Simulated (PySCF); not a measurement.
Cartesian coordinates in Å; atom numbers follow the order of the lines, from 1:
```xyz
23

Si    2.2181   -1.3975   -0.6011
O     2.6127    0.2136   -0.5806
Si    2.2151    1.6752    0.0924
C     0.6603    1.5222    1.1256
Si   -0.8426    1.0992    0.0963
N    -2.0223    0.1277    0.9184
C    -2.5793   -0.8744    0.0255
C    -1.4309   -1.2894   -0.9041
N    -0.5783   -0.1266   -1.1188
H     3.4879   -2.1592   -0.3897
H     1.6592   -1.8093   -1.9205
H     1.2806   -1.7593    0.5043
H     1.9957    2.6589   -1.0127
H     3.3630    2.1493    0.9231
H     0.8111    0.7338    1.8826
H     0.4976    2.4772    1.6556
H    -1.3222    2.3864   -0.5152
H    -2.6207    0.4417    1.6705
H    -3.4309   -0.4900   -0.5751
H    -2.9487   -1.7494    0.5867
H    -0.8570   -2.1092   -0.4302
H    -1.8242   -1.6799   -1.8554
H    -0.3356    0.0791   -2.0783
```

Geometry: PBE0-D3(BJ)/def2-SVP; GIAO absolute shieldings from PySCF 2.14.0 with density-fitted response routines, gas phase, non-relativistic, averaged over equivalent atoms.

At HF/pcSseg-1 (244 basis functions, 33 s wall time on 1 thread of an Arm Neoverse V1, shared host):
| atoms | σ (ppm) |
| --- | --- |
| Si5 | 403.0 |
| Si3 | 419.7 |
| Si1 | 439.0 |
| O2 | 334.0 |
| C7/C8 | 150.0 |
| C4 | 190.2 |
| N6/N9 | 251.3 |
| H17 | 27.04 |
| H13/H14 | 27.15 |
| H10/H11/H12 | 27.34 |
| H20/H21 | 28.83 |
| H19/H22 | 28.97 |
| H18/H23 | 31.49 |
| H15/H16 | 31.94 |

Problem. What do these become at PBE0/pcSseg-1?

Solution. 
```json
{"atoms": "Si5", "σ at PBE0/pcSseg-1": "359.2", "change": "-43.8"}
{"atoms": "Si3", "σ at PBE0/pcSseg-1": "373.6", "change": "-46.1"}
{"atoms": "Si1", "σ at PBE0/pcSseg-1": "392.7", "change": "-46.3"}
{"atoms": "O2", "σ at PBE0/pcSseg-1": "319.3", "change": "-14.7"}
{"atoms": "C7/C8", "σ at PBE0/pcSseg-1": "138.1", "change": "-11.9"}
{"atoms": "C4", "σ at PBE0/pcSseg-1": "180.2", "change": "-10.0"}
{"atoms": "N6/N9", "σ at PBE0/pcSseg-1": "234.6", "change": "-16.7"}
{"atoms": "H17", "σ at PBE0/pcSseg-1": "25.84", "change": "-1.20"}
{"atoms": "H13/H14", "σ at PBE0/pcSseg-1": "26.10", "change": "-1.05"}
{"atoms": "H10/H11/H12", "σ at PBE0/pcSseg-1": "26.39", "change": "-0.95"}
{"atoms": "H20/H21", "σ at PBE0/pcSseg-1": "28.13", "change": "-0.70"}
{"atoms": "H19/H22", "σ at PBE0/pcSseg-1": "28.26", "change": "-0.71"}
{"atoms": "H18/H23", "σ at PBE0/pcSseg-1": "30.89", "change": "-0.60"}
{"atoms": "H15/H16", "σ at PBE0/pcSseg-1": "31.22", "change": "-0.72"}
```

The largest change is at Si1 (silicon bonded to O, 3 H). Cost: 244 basis functions, 67 s wall time on 1 thread of an Arm Neoverse V1, shared host.
